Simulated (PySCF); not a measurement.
Two species compared at the same levels of theory.

First species: C2H12SSi4.
SMILES: `[Si]1([SiH2][SiH2][SiH2]1)(SC)C`

Second species: C7H5FO.
SMILES with atom numbers: `[O:1]=[CH:2][c:3]1[cH:4][cH:5][cH:6][cH:7][c:8]1[F:9]` (hydrogens: H10 on C2; H11 on C4; H12 on C5; H13 on C6; H14 on C7)

Cartesian coordinates in Å at the GFN2-xTB level; atoms count from 1:
```
atom  x, y, z in Å
O1     2.862   -1.331    0.448
C2     2.321   -0.309    0.113
C3     0.864   -0.122    0.042
C4     0.002   -1.167    0.380
C5    -1.367   -1.001    0.318
C6    -1.902    0.216   -0.083
C7    -1.070    1.269   -0.423
C8     0.299    1.090   -0.357
F9     1.101    2.118   -0.690
H10    2.905    0.585   -0.173
H11    0.443   -2.103    0.688
H12   -2.023   -1.816    0.582
H13   -2.972    0.346   -0.132
H14   -1.466    2.222   -0.737
```

Levels: PBE0/pcSseg-1 for dipole moment, HOMO energy, LUMO energy and HOMO–LUMO gap; GFN2-xTB for rotational constant A and rotational constant C. Geometries: GFN2-xTB. All species are isolated and taken at one optimised geometry, non-relativistic unless stated. Electronic properties by PySCF.

Dipoles, sizes and rotational constants follow the conformer. The torsions of the flexible species, by atom-mapped SMILES:
- `[CH3:1][S:2][Si:3]1([CH3:4])[SiH2:5][SiH2:6][SiH2:7]1`: C1–S2–Si3–C4 178°
- `[O:1]=[CH:2][c:3]1[cH:4][cH:5][cH:6][cH:7][c:8]1[F:9]`: O1–C2–C3–C4 0°

(1) Which has the higher HOMO–LUMO gap?

(2) Which has the higher dipole moment?

(3) Which has the higher LUMO energy?

(4) Which of the two has the higher rotational constant C, and by how much?

(5) Which of the two has the higher HOMO energy, and by how much?

(6) Which has the higher rotational constant A?

Answers

(1) The second: 5.58 eV against 4.75 eV, a difference of 0.83 eV.

(2) The second: 3.49 D against 0.73 D, a difference of 2.76 D.

(3) The first: -1.76 eV against -2.08 eV, a difference of 0.32 eV.

(4) The second: 0.977 GHz against 0.692 GHz, a difference of 0.285 GHz.

(5) The first: -6.51 eV against -7.66 eV, a difference of 1.15 eV.

(6) The second: 2.579 GHz against 1.256 GHz, a difference of 1.323 GHz.

On the first: The dipole equals about 2.4 × 10⁻³⁰ C·m (1 D = 3.33564 × 10⁻³⁰ C·m).

On the second: In atomic units the dipole is 1.37 e·bohr (1 au = 2.5417 D).

Timing: of two timed runs behind this (PBE0/pcSseg-1 NMR shielding; inputs of 14 to 19 atoms), the shorter took 26 s of wall time and the longer 81 s, on one thread of Arm Neoverse N1 (where recorded). Some hosts were shared with other jobs.
